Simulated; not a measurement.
Excited configurations of Ac IV: one electron is placed in a higher orbital outside [Hg] 6p5. The ground configuration is [Rn]. Calculated with a radial shooting solver on a logarithmic mesh with Libxc functionals: scalar-relativistic Kohn-Sham, SCAN, spin-polarised, spherical densities, finite nucleus; open shells are filled with parallel spins first (spin-orbit coupling, left out, can overturn this in heavy ions); meta-GGA in the generalised Kohn-Sham scheme; Fermi nuclear charge, rms radius 5.6697 fm. Excitation = E - E(ground); binding = E(ion) - E, where the ion is the core of charge +4; n* = 4/sqrt(2 binding) in atomic units, and the quantum defect is n - n*.

| outer orbital | excitation (eV) | binding (eV) | quantum defect | <r> (bohr) |
|---|---|---|---|---|
| 5f | 20.816 | 26.198 | 2.117 | 1.723 |
| 6d | 20.867 | 26.147 | 3.115 | 2.643 |
| 6f | 34.455 | 12.559 | 1.837 | 5.049 |
| 7p | 27.515 | 19.499 | 3.659 | 4.141 |
| 7d | 33.383 | 13.631 | 3.004 | 5.487 |
| 7f | 38.804 | 8.210 | 1.851 | 8.568 |

The Delta-SCF ionisation energy is 47.014 eV (NIST Atomic Spectra Database: 45 eV, semi-empirical). Self-interaction in the functional shifts the binding energies and quantum defects, so they are the method's values and not measured ones. Open shells are spherical and high-spin; term and fine-structure splittings are not resolved. Spin-orbit splitting is averaged out at the scalar-relativistic level.

Timing: 8 timed runs behind this took 0.31 to 0.43 s of wall time each (median 0.41 s), on one thread (processor not recorded).
